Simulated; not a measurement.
Input (PBE0/def2-SVP):

Input:
```yaml
crystal:
  periodic: [false, false, false]
  atoms:
    - {symbol: C, position_ang: [-2.30216103, -0.14361102, -0.01517461]}
    - {symbol: C, position_ang: [-0.81955221, -0.21059360, 0.14467125]}
    - {symbol: C, position_ang: [-0.04262457, -0.98401896, 0.92325785]}
    - {symbol: C, position_ang: [1.35786221, -0.82421183, 0.86431402]}
    - {symbol: C, position_ang: [1.66925917, 0.15436180, -0.03626931]}
    - {symbol: S, position_ang: [0.26024611, 0.83179191, -0.76578990]}
    - {symbol: H, position_ang: [-2.68972312, 0.84420241, 0.24237733]}
    - {symbol: H, position_ang: [-2.77143781, -0.87445481, 0.64196590]}
    - {symbol: H, position_ang: [-2.60594004, -0.36330563, -1.04073074]}
    - {symbol: H, position_ang: [2.08039212, -1.38367695, 1.43799478]}
    - {symbol: H, position_ang: [2.64606964, 0.51700598, -0.31376392]}
basis:
  gaussian:
    orbitals: def2-SVP
hamiltonian:
  xc: {name: PBE0}
magnetization: {spin_polarized: true, initial_magnetization: 1}
```

Output:

```
Functional definition: PBE0
integrals: 0.07 GiB planned
1149 factors; integrals over basis functions are off by at most 1.6e-3 eV
mean field: 0.81 GiB planned
mean field evaluation 1: about -16072.0335 eV, gradient 4.2e1 eV
mean field evaluation 2: about -16061.1945 eV, gradient 6.1e1 eV
mean field evaluation 4: about -16081.4645 eV, gradient 6.3e0 eV
mean field evaluation 8: about -16081.9463 eV, gradient 4.3e-1 eV
mean field evaluation 16: about -16081.9485 eV, gradient 8.7e-3 eV
mean field -16081.94851767 eV, -591.0007072880 hartree, gradient 5.4e-5 eV, S^2 0.760950; 0 other end points of the search recorded, 0 dependent functions left out
reference -16081.94854272 eV, -591.0007082086 hartree; 26, 25 occupied and 87, 88 virtual orbitals, 1149 factors
Total energy: -16081.94854272 eV, -591.0007082086 hartree
```

It need not be the lowest isomer of its formula.
